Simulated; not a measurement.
Db2+, configuration [Rn] 5f14 6d2 7s1 (the NIST ground configuration).

All-electron calculation, Dirac Kohn-Sham, PBE, spin-unpolarised, spherical densities, point nucleus; open shells fill j = l - 1/2 first. Program: a radial shooting solver on a logarithmic mesh with Libxc functionals.

Energy parts (hartree):
part                        energy
total                  -39792.1887
kinetic                 53906.3184
electron-nucleus      -107498.6931
Hartree                 14418.2216
exchange-correlation     -618.0356

Orbitals (lengths in bohr, moments of r in powers of bohr; <r^-3> diverges for s and p1/2):
[
 {"orbital": "1s1/2", "occ.": "2", "eigenvalue (hartree)": "-5947.208", "<r^-3>": "-"},
 {"orbital": "2s1/2", "occ.": "2", "eigenvalue (hartree)": "-1172.234", "<r^-3>": "-"},
 {"orbital": "2p1/2", "occ.": "2", "eigenvalue (hartree)": "-1133.703", "<r^-3>": "-"},
 {"orbital": "2p3/2", "occ.": "4", "eigenvalue (hartree)": "-854.6462", "<r^-3>": "57760"},
 {"orbital": "3s1/2", "occ.": "2", "eigenvalue (hartree)": "-308.3137", "<r^-3>": "-"},
 {"orbital": "3p1/2", "occ.": "2", "eigenvalue (hartree)": "-291.0753", "<r^-3>": "-"},
 {"orbital": "3p3/2", "occ.": "4", "eigenvalue (hartree)": "-224.5752", "<r^-3>": "15210"},
 {"orbital": "3d3/2", "occ.": "4", "eigenvalue (hartree)": "-199.3104", "<r^-3>": "2742"},
 {"orbital": "3d5/2", "occ.": "6", "eigenvalue (hartree)": "-187.1174", "<r^-3>": "1928"},
 {"orbital": "4s1/2", "occ.": "2", "eigenvalue (hartree)": "-84.97191", "<r^-3>": "-"},
 {"orbital": "4p1/2", "occ.": "2", "eigenvalue (hartree)": "-76.97102", "<r^-3>": "-"},
 {"orbital": "4p3/2", "occ.": "4", "eigenvalue (hartree)": "-58.52684", "<r^-3>": "4314"},
 {"orbital": "4d3/2", "occ.": "4", "eigenvalue (hartree)": "-46.48851", "<r^-3>": "751.0"},
 {"orbital": "4d5/2", "occ.": "6", "eigenvalue (hartree)": "-43.33287", "<r^-3>": "510.8"},
 {"orbital": "4f5/2", "occ.": "6", "eigenvalue (hartree)": "-27.47910", "<r^-3>": "135.5"},
 {"orbital": "4f7/2", "occ.": "8", "eigenvalue (hartree)": "-26.57800", "<r^-3>": "124.3"},
 {"orbital": "5s1/2", "occ.": "2", "eigenvalue (hartree)": "-20.83288", "<r^-3>": "-"},
 {"orbital": "5p1/2", "occ.": "2", "eigenvalue (hartree)": "-17.45379", "<r^-3>": "-"},
 {"orbital": "5p3/2", "occ.": "4", "eigenvalue (hartree)": "-12.47047", "<r^-3>": "1157"},
 {"orbital": "5d3/2", "occ.": "4", "eigenvalue (hartree)": "-7.67341", "<r^-3>": "176.3"},
 {"orbital": "5d5/2", "occ.": "6", "eigenvalue (hartree)": "-6.95027", "<r^-3>": "117.2"},
 {"orbital": "6s1/2", "occ.": "2", "eigenvalue (hartree)": "-3.70083", "<r^-3>": "-"},
 {"orbital": "6p1/2", "occ.": "2", "eigenvalue (hartree)": "-2.63576", "<r^-3>": "-"},
 {"orbital": "6p3/2", "occ.": "4", "eigenvalue (hartree)": "-1.79562", "<r^-3>": "179.5"},
 {"orbital": "5f5/2", "occ.": "6", "eigenvalue (hartree)": "-1.53792", "<r^-3>": "19.30"},
 {"orbital": "5f7/2", "occ.": "8", "eigenvalue (hartree)": "-1.41544", "<r^-3>": "17.18"},
 {"orbital": "7s1/2", "occ.": "1", "eigenvalue (hartree)": "-0.75397", "<r^-3>": "-"},
 {"orbital": "6d3/2", "occ.": "2", "eigenvalue (hartree)": "-0.70683", "<r^-3>": "13.76"},
 {"orbital": "6d5/2", "occ.": "0", "eigenvalue (hartree)": "-0.65272", "<r^-3>": "8.561"}
]

The highest occupied level is 6d3/2 at -19.234 eV. For comparison, the ionisation energy in NIST's Atomic Spectra Database is 23 eV (theoretical). In exact Kohn-Sham theory the highest level is minus the ionisation energy, but local and semilocal functionals leave it too shallow, through self-interaction and a potential that decays too fast; potentials with the right tail come closer. The density falls to 0.001 e/bohr^3 at r = 4.09 bohr. Summed over all electrons, <r^2> = 59.72 bohr^2, which gives a Langevin (diamagnetic) susceptibility term of -47.3 x 10^-6 cm^3/mol.

Beside tabulated values, note that spin-unpolarised runs miss the spin-polarisation part of the exchange energy of open shells.

Timing: the run behind this needed 0.22 s on one thread (processor not recorded).
